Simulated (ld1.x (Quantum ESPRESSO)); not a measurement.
Pseudopotential generation for nitrogen: PAW, PBE, scalar-relativistic.

The input file (ld1.x (Quantum ESPRESSO) 7.5):

```
&input
   title='N', zed=7., rel=1, dft='PBE', iswitch=3,
   config='[He] 2s2 2p3 3d-2',
   nld=3, rlderiv=3.00, eminld=-3.0, emaxld=5.0, deld=0.02
 /
 &inputp
   pseudotype=3, lpaw=.true., tm=.true., lloc=-2, rcloc=1.95,
   nlcc=.true., rcore=0.70,
   which_augfun='BESSEL', rmatch_augfun=0.50,
   file_pseudopw='N.UPF', file_wfcaegen='ae.wfc', file_wfcncgen='nc.wfc', file_beta='beta', file_chi='chi', file_wfcusgen='us.wfc'
 /
6
2S  1  0   2.00   0.00  0.70  0.80  0.0
2S  1  0   0.00  -0.80  0.70  0.80  0.0
2P  2  1   3.00   0.00  2.25  2.75  0.0
2P  2  1   0.00   0.05  2.25  2.75  0.0
3D  3  2  -2.00  -0.05  1.45  2.00  0.0
3D  3  2  -2.00   1.10  1.45  2.00  0.0
 &test
   configts(1)='2s2 2p3'
 /
```

Command:

```bash
ld1.x < N.in > N.out
```

Resulting log (shortened: banner, matrices, multipoles, cross overlaps and the repeated all-electron block are left out):

```
Program LD1 v.7.5
     --------------------------- All-electron run ----------------------------

     N
     scalar relativistic calculation

     atomic number is  7.00
     dft =PBE   lsd =0 sic =0 latt =0  beta=0.20 tr2=1.0E-14
     Exchange-correlation= PBE
                           (   1   4   3   4   0   0   0)
     mesh =1085 r(mesh) =  99.89202 a.u. xmin = -7.00 dx = 0.01250
     1 Ry =  13.60569312 eV, c = 137.03599908

     n l     nl                  e(Ry)          e(Ha)          e(eV)
     1 0     1S 1( 2.00)       -28.2764       -14.1382      -384.7204
     2 0     2S 1( 2.00)        -1.3658        -0.6829       -18.5828
     2 1     2P 1( 3.00)        -0.5211        -0.2606        -7.0900

     final scf error:  5.8E-15 reached in  23 iterations

     Etot =    -108.906480 Ry,     -54.453240 Ha,   -1481.748142 eV

     Ekin =     108.686336 Ry,      54.343168 Ha,    1478.752934 eV
     Encl =    -256.222520 Ry,    -128.111260 Ha,   -3486.084983 eV
     Eh   =      51.762930 Ry,      25.881465 Ha,     704.270546 eV
     Exc  =     -13.133226 Ry,      -6.566613 Ha,    -178.686639 eV

     normalization and overlap integrals

     s(1S/1S) =  1.000000  <r> =   0.2297  <r2> =    0.0714  r(max) =   0.1483
     s(2S/2S) =  1.000000  <r> =   1.3197  <r2> =    2.1153  r(max) =   1.0167
     s(2P/2P) =  1.000000  <r> =   1.4841  <r2> =    2.9193  r(max) =   0.9793

     ------------------------ End of All-electron run ------------------------

     --------------------- Generating PAW atomic setup --------------------

      Generating local potential from pseudized AE potential:
      Matching radius rcloc =   1.9500
      Enforcing V''(0)=0 (lloc=-2)

      Local pseudo, rcloc= 1.972 Estimated cut-off energy=     8.08 Ry

      Computing core charge for nlcc:

       r > 0.71 : true rho core
       r < 0.71 : rho core = a sin(br)/r    a=   0.50  b=   3.92

      Integrated core pseudo-charge :   0.11
      Wfc-us  2S rcutus= 0.802  Estimated cut-off energy=    65.32 Ry
      Wfc-us  2S rcutus= 0.802  Estimated cut-off energy=    66.07 Ry
      Wfc-us  2P rcutus= 2.729  Estimated cut-off energy=    10.99 Ry
      Wfc-us  2P rcutus= 2.729  Estimated cut-off energy=    20.94 Ry
      Wfc-us  3D rcutus= 2.022  Estimated cut-off energy=    24.75 Ry
      Wfc-us  3D rcutus= 2.022  Estimated cut-off energy=    25.87 Ry

     Required augmentation: BESSEL   radius:    0.500000
     Suggested rho cutoff for augmentation: 389.48 Ry

     Estimated PAW energy =  -27.607656 Ryd

     ------------------- End of pseudopotential generation -------------------

     Computing logarithmic derivative in   2.99774
     Computing logarithmic derivative in   2.99774
     Computing the partial wave expansion
     R is outside the sphere for l=    0 j= 0.00
     R is outside the sphere for l=    0 j= 0.00
     R is outside the sphere for l=    1 j= 0.00
     R is outside the sphere for l=    1 j= 0.00
     R is outside the sphere for l=    2 j= 0.00
     R is outside the sphere for l=    2 j= 0.00

     ---------------------- Testing the pseudopotential ----------------------

     N
     scalar relativistic calculation

     atomic number is  7.00   valence charge is  5.00
     dft = SLA  PW   PBX  PBC   lsd =0 sic =0 latt =0  beta=0.20 tr2=1.0E-14
     mesh =1085 r(mesh) =  99.89202 xmin = -7.00 dx = 0.01250

     n l     nl             e AE (Ry)        e PS (Ry)    De AE-PS (Ry)
     1 0     2S   1( 2.00)       -1.36581       -1.36581       -0.00000
     2 1     2P   1( 3.00)       -0.52111       -0.52111       -0.00000

     eps = 6.9E-15  iter =  4

     Etot =    -108.906480 Ry,     -54.453240 Ha,   -1481.748142 eV
     Etotps =   -27.607656 Ry,     -13.803828 Ha,    -375.621298 eV

     Ekin =      20.451188 Ry,      10.225594 Ha,     278.252584 eV
     Encl =     -51.263418 Ry,     -25.631709 Ha,    -697.474340 eV
     Ehrt =      16.337801 Ry,       8.168900 Ha,     222.287103 eV
     Ecxc =     -13.133226 Ry,      -6.566613 Ha,    -178.686645 eV
     (Ecc =      -0.084972 Ry,      -0.042486 Ha,      -1.156102 eV)

     ---------------------- End of pseudopotential test ----------------------
```

Generation and configuration tests took about 0.98 s on one core of a shared server CPU.

Transferability test of the new file with ld1.x, input:

```
&input
   title='N', zed=7., rel=1, dft='PBE', iswitch=2,
   config='[He] 2s2 2p3 3d-2'
 /
 &test
   file_pseudo='N.UPF', nconf=8,
   configts(1)='2s2 2p3',
   configts(2)='2s2 2p2',
   configts(3)='2s2 2p1',
   configts(4)='2s2 2p0',
   configts(5)='2s1 2p4',
   configts(6)='2s2 2p2.5',
   configts(7)='2s1 2p0',
   configts(8)='2s0 2p5'
 /
```

```bash
ld1.x < N.test.in > N.test.out
```

Pseudopotential blocks of its output, shortened (energy terms left out; the distinct warnings before each block abridged to one line each):

```
     ---------------------- Testing the pseudopotential ----------------------

     n l     nl             e AE (Ry)        e PS (Ry)    De AE-PS (Ry)
     1 0     2S   1( 2.00)       -1.36581       -1.36581       -0.00000
     2 1     2P   1( 3.00)       -0.52111       -0.52111       -0.00000

     eps = 6.9E-15  iter =  4

     Etot =    -108.906480 Ry,     -54.453240 Ha,   -1481.748142 eV
     Etotps =   -27.607656 Ry,     -13.803828 Ha,    -375.621298 eV

     ---------------------- End of pseudopotential test ----------------------

          BEWARE! Errors in PS-KS equations
     Warning: n=1, l=0 expected 0 nodes, found 1
     Warning: n=2, l=1 expected 0 nodes, found 1
     ---------------------- Testing the pseudopotential ----------------------

     n l     nl             e AE (Ry)        e PS (Ry)    De AE-PS (Ry)
     1 0     2S   1( 2.00)       -2.38592       -3.12043        0.73450  !
     2 1     2P   1( 2.00)       -1.52057       -1.52057        0.00000

     eps = 7.0E-25  iter =  6

     Etot =    -107.907526 Ry,     -53.953763 Ha,   -1468.156687 eV
     Etotps =   -17.445419 Ry,      -8.722709 Ha,    -237.357016 eV
     dEtot_ae =       0.998954 Ry
     dEtot_ps =      10.162237 Ry,   Delta E=      -9.163284 Ry

     ---------------------- End of pseudopotential test ----------------------

          BEWARE! Errors in PS-KS equations
     ---------------------- Testing the pseudopotential ----------------------

     n l     nl             e AE (Ry)        e PS (Ry)    De AE-PS (Ry)
     1 0     2S   1( 2.00)       -3.61318       -5.32639        1.71321  !
     2 1     2P   1( 1.00)       -2.75706       -2.75706        0.00000

     eps = 6.7E-15  iter = 13

     Etot =    -105.786813 Ry,     -52.893407 Ha,   -1439.302915 eV
     Etotps =   -24.835011 Ry,     -12.417505 Ha,    -337.897533 eV
     dEtot_ae =       3.119667 Ry
     dEtot_ps =       2.772646 Ry,   Delta E=       0.347021 Ry

     ---------------------- End of pseudopotential test ----------------------
```

The test run then stopped with an error in new_paw_hamiltonian: “negative rho”.
